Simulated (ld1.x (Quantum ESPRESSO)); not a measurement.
## Transferability test, ultrasoft potential for F (Z = 9)

```
Element                 : fluorine (F)
Generator               : ld1.x (Quantum ESPRESSO) 7.5
Type                    : ultrasoft
Functional              : PBEsol
Relativity              : scalar-relativistic
Frozen core             : [He]
Valence charge          : 7
Reference configuration : 2s2 2p5
Partial waves           : 2s (bound): rcut 0.70, rcutus 0.85 bohr; 2s channel at -1.55 Ry: rcut 0.70, rcutus 0.85 bohr; 2p (bound): rcut 1.40, rcutus 1.70 bohr; 2p channel at 0.4 Ry: rcut 1.40, rcutus 1.70 bohr; 3d channel at 0.25 Ry: rcut 1.15, rcutus 1.20 bohr
Local potential         : all-electron potential smoothed inside 1.65 bohr (lloc = -1)
Core correction         : a·sin(br)/r model core, default radius (core density twice the valence density)
Augmentation charge     : PSQ, radius 0.55 bohr
```

Energies are relative to the spin-unpolarised reference configuration 2s2 2p5; without spin polarisation the order of configurations can differ from experiment. Not all tests gave a result: 1 of 7 tests not solved or not reliable. Left out of the table: 2s2 2p1 (pseudo-atom not self-consistent, printed error -5.7 eV). The frozen-core shift is the all-electron ΔE with the core orbitals held at their reference shape minus the fully relaxed ΔE.

Its overlap operator is not positive definite in a basis up to 400 Ry (lowest eigenvalue s -8.60), so the file is unfit for use: the generalised eigenproblem breaks down once the basis is large enough, and its test numbers describe a broken file.

```
valence configuration  charge  ΔE all-electron (eV)  error AE − PS (meV)  frozen-core shift (meV)
              2s2 2p4      +1                19.317                  -13                     +0.1
              2s2 2p3      +2                57.595                 -106                     +0.9
              2s2 2p2      +3               118.084                 -398                     +4.9
            2s2 2p5.3    -0.3                -2.653                  0.0                      0.0
            2s2 2p4.5    +0.5                 7.510                 -2.4                      0.0
              2s1 2p6       0                18.696                 +5.5                     +0.4
```

Levels in the configuration 2s1 2p6:

```csv
level,all-electron (eV),pseudo (eV)
2s,-30.206,-30.192
2p,-11.483,-11.480
```

The ghost test of this file was not conclusive.

Cost: the run behind this needed 2.6 s of wall time on one thread (processor not recorded).
